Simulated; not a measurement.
CH$_{6}$AlNO, closed shell: a trajectory.

Input (in.yaml):

```yaml
crystal:
  periodic: [false, false, false]
  atoms:
    - {symbol: Al, position_ang: [-0.920961, -0.075849, 1.474116]}
    - {symbol: N, position_ang: [0.515619, 0.065598, 0.174129]}
    - {symbol: C, position_ang: [0.366249, -0.244774, -1.245034]}
    - {symbol: O, position_ang: [-0.944918, 1.569592, 1.417707]}
    - {symbol: H, position_ang: [0.079290, 1.131945, 0.528267]}
    - {symbol: H, position_ang: [-1.508960, -1.419679, 2.042157]}
    - {symbol: H, position_ang: [1.472068, -0.070950, 0.478827]}
    - {symbol: H, position_ang: [1.086160, 0.307785, -1.853780]}
    - {symbol: H, position_ang: [0.489459, -1.312311, -1.445102]}
    - {symbol: H, position_ang: [-0.634007, 0.048642, -1.571287]}
basis:
  gaussian: {orbitals: def2-SVP}
hamiltonian: {xc: {name: B3LYP}, dispersion: d4}
md: {n_steps: 30, timestep: 0.75, temperature: 300, ensemble: nvt_langevin, seed: 260, friction: 0.05, initial_velocities: maxwell_boltzmann}
```

Run by:

```bash
dft run in.yaml --threads 4 --pin off --events-out ev --progress --plain --max-ram 9574MiB
```

What the program printed:

```
Functional definition: B3LYP
  name "B3LYP"
  cite "Stephens, Devlin, Chabalowski & Frisch, J. Phys. Chem. 98, 11623 (1994) doi:10.1021/j100096a001"
  cite "Becke, Phys. Rev. A 38, 3098 (1988) doi:10.1103/PhysRevA.38.3098"
  cite "Lee, Yang & Parr, Phys. Rev. B 37, 785 (1988) doi:10.1103/PhysRevB.37.785"
  cite "Vosko, Wilk & Nusair, Can. J. Phys. 58, 1200 (1980) doi:10.1139/p80-159"
  parameter a0 = 0.2
  parameter ax = 0.72
  parameter ac = 0.81
  exchange = (1 - a0 - ax)*slater_x + ax*b88_x + a0*exact_x
  correlation = (1 - ac)*vwn_rpa_c + ac*lyp_c
966 factors; integrals over basis functions are off by at most 3.7e-4 eV
mean field evaluation 1: about -11251.1712 eV, gradient 7.8e1 eV
mean field evaluation 2: about -11104.0680 eV, gradient 2.0e2 eV
mean field evaluation 4: about -11263.0931 eV, gradient 1.6e1 eV
mean field evaluation 8: about -11263.7247 eV, gradient 4.2e-1 eV
mean field evaluation 16: about -11263.7386 eV, gradient 4.6e-5 eV
mean field -11263.73860279 eV, -413.9347588161 hartree, gradient 5.8e-6 eV, S^2 0.000000; 0 other end points of the search recorded, 0 dependent functions left out
the calculation of the forces begins
reference -11263.73885515 eV, -413.9347680903 hartree; 20, 20 occupied and 70, 70 virtual orbitals, 966 factors
md step     0: t =     0.00 fs  T =   270.0 K  F+E_penalty+E_count = -11263.99995818 eV  E_kin = 0.349002 eV  (28 SCF iters)
md step     1: t =     0.75 fs  T =   279.1 K  F+E_penalty+E_count = -11263.99009642 eV  E_kin = 0.360740 eV  (29 SCF iters, 3 dispersion substeps)
md step     2: t =     1.50 fs  T =   260.9 K  F+E_penalty+E_count = -11263.95583407 eV  E_kin = 0.337229 eV  (30 SCF iters, 3 dispersion substeps)
md step     3: t =     2.25 fs  T =   262.1 K  F+E_penalty+E_count = -11263.91402166 eV  E_kin = 0.338851 eV  (30 SCF iters, 3 dispersion substeps)
md step     4: t =     3.00 fs  T =   210.1 K  F+E_penalty+E_count = -11263.87848707 eV  E_kin = 0.271548 eV  (29 SCF iters, 3 dispersion substeps)
md step     5: t =     3.75 fs  T =   224.7 K  F+E_penalty+E_count = -11263.86630514 eV  E_kin = 0.290457 eV  (30 SCF iters, 3 dispersion substeps)
md step     6: t =     4.50 fs  T =   222.3 K  F+E_penalty+E_count = -11263.87416388 eV  E_kin = 0.287285 eV  (30 SCF iters, 3 dispersion substeps)
md step     7: t =     5.25 fs  T =   216.7 K  F+E_penalty+E_count = -11263.89293310 eV  E_kin = 0.280122 eV  (30 SCF iters, 3 dispersion substeps)
md step     8: t =     6.00 fs  T =   208.0 K  F+E_penalty+E_count = -11263.91160965 eV  E_kin = 0.268847 eV  (30 SCF iters, 3 dispersion substeps)
md step     9: t =     6.75 fs  T =   177.5 K  F+E_penalty+E_count = -11263.92248793 eV  E_kin = 0.229433 eV  (30 SCF iters, 3 dispersion substeps)
md step    10: t =     7.50 fs  T =   229.7 K  F+E_penalty+E_count = -11263.93026617 eV  E_kin = 0.296935 eV  (30 SCF iters, 3 dispersion substeps)
md step    11: t =     8.25 fs  T =   272.7 K  F+E_penalty+E_count = -11263.92558855 eV  E_kin = 0.352436 eV  (30 SCF iters, 3 dispersion substeps)
md step    12: t =     9.00 fs  T =   253.3 K  F+E_penalty+E_count = -11263.91038270 eV  E_kin = 0.327415 eV  (30 SCF iters, 3 dispersion substeps)
md step    13: t =     9.75 fs  T =   264.6 K  F+E_penalty+E_count = -11263.89434594 eV  E_kin = 0.342005 eV  (30 SCF iters, 3 dispersion substeps)
md step    14: t =    10.50 fs  T =   257.0 K  F+E_penalty+E_count = -11263.89048381 eV  E_kin = 0.332157 eV  (30 SCF iters, 3 dispersion substeps)
md step    15: t =    11.25 fs  T =   262.2 K  F+E_penalty+E_count = -11263.90475607 eV  E_kin = 0.338885 eV  (30 SCF iters, 3 dispersion substeps)
md step    16: t =    12.00 fs  T =   315.7 K  F+E_penalty+E_count = -11263.92190749 eV  E_kin = 0.408020 eV  (30 SCF iters, 3 dispersion substeps)
md step    17: t =    12.75 fs  T =   279.6 K  F+E_penalty+E_count = -11263.92470797 eV  E_kin = 0.361465 eV  (30 SCF iters, 3 dispersion substeps)
md step    18: t =    13.50 fs  T =   314.4 K  F+E_penalty+E_count = -11263.91349087 eV  E_kin = 0.406401 eV  (28 SCF iters, 3 dispersion substeps)
md step    19: t =    14.25 fs  T =   323.8 K  F+E_penalty+E_count = -11263.90139806 eV  E_kin = 0.418585 eV  (30 SCF iters, 3 dispersion substeps)
md step    20: t =    15.00 fs  T =   326.1 K  F+E_penalty+E_count = -11263.88592227 eV  E_kin = 0.421565 eV  (29 SCF iters, 3 dispersion substeps)
md step    21: t =    15.75 fs  T =   293.6 K  F+E_penalty+E_count = -11263.86601963 eV  E_kin = 0.379470 eV  (30 SCF iters, 3 dispersion substeps)
md step    22: t =    16.50 fs  T =   342.6 K  F+E_penalty+E_count = -11263.86063493 eV  E_kin = 0.442883 eV  (29 SCF iters, 3 dispersion substeps)
md step    23: t =    17.25 fs  T =   342.3 K  F+E_penalty+E_count = -11263.87106892 eV  E_kin = 0.442518 eV  (30 SCF iters, 3 dispersion substeps)
md step    24: t =    18.00 fs  T =   358.8 K  F+E_penalty+E_count = -11263.89722626 eV  E_kin = 0.463829 eV  (30 SCF iters, 3 dispersion substeps)
md step    25: t =    18.75 fs  T =   380.0 K  F+E_penalty+E_count = -11263.91305855 eV  E_kin = 0.491225 eV  (30 SCF iters, 3 dispersion substeps)
md step    26: t =    19.50 fs  T =   337.8 K  F+E_penalty+E_count = -11263.90235358 eV  E_kin = 0.436700 eV  (30 SCF iters, 3 dispersion substeps)
md step    27: t =    20.25 fs  T =   306.9 K  F+E_penalty+E_count = -11263.88670076 eV  E_kin = 0.396664 eV  (30 SCF iters, 3 dispersion substeps)
md step    28: t =    21.00 fs  T =   257.4 K  F+E_penalty+E_count = -11263.89332713 eV  E_kin = 0.332742 eV  (30 SCF iters, 3 dispersion substeps)
md step    29: t =    21.75 fs  T =   331.7 K  F+E_penalty+E_count = -11263.92840164 eV  E_kin = 0.428814 eV  (30 SCF iters, 3 dispersion substeps)
md step    30: t =    22.50 fs  T =   367.1 K  F+E_penalty+E_count = -11263.96726053 eV  E_kin = 0.474564 eV  (28 SCF iters, 3 dispersion substeps)
Total energy: -11263.96751457 eV, -413.9431711690 hartree
Atom 0 at    -1.058075    -0.005338     1.483912 Å, force     0.757984    -0.082891    -0.309841 eV/Å
Atom 1 at     0.577310    -0.002988     0.096483 Å, force    -0.398828    -0.746701     0.718822 eV/Å
Atom 2 at     0.416490    -0.270804    -1.337433 Å, force    -0.603538     1.442707    -0.363055 eV/Å
Atom 3 at    -0.932825     1.614460     1.343877 Å, force    -0.538370     0.457934     0.378385 eV/Å
Atom 4 at     0.422366     1.017231     0.330620 Å, force    -0.013536    -0.248606    -0.089144 eV/Å
Atom 5 at    -1.443506    -1.394129     2.147350 Å, force    -0.051220     0.142859    -0.159356 eV/Å
Atom 6 at     1.493329    -0.307631     0.460306 Å, force    -0.275336     0.131800    -0.333841 eV/Å
Atom 7 at     1.067074     0.451791    -1.860369 Å, force    -0.150305    -0.256334    -0.467598 eV/Å
Atom 8 at     0.674377    -1.268979    -1.635879 Å, force     0.398091    -0.926721     0.032773 eV/Å
Atom 9 at    -0.646912    -0.112949    -1.697124 Å, force     0.875059     0.085953     0.592856 eV/Å
Dipole moment:     0.542558    -0.819914    -0.539809 e Å

[the SCF lines of later steps are left out]
```

Hardware: 4 CPU threads of an Arm Neoverse V1, shared host. Wall time about 33 s.
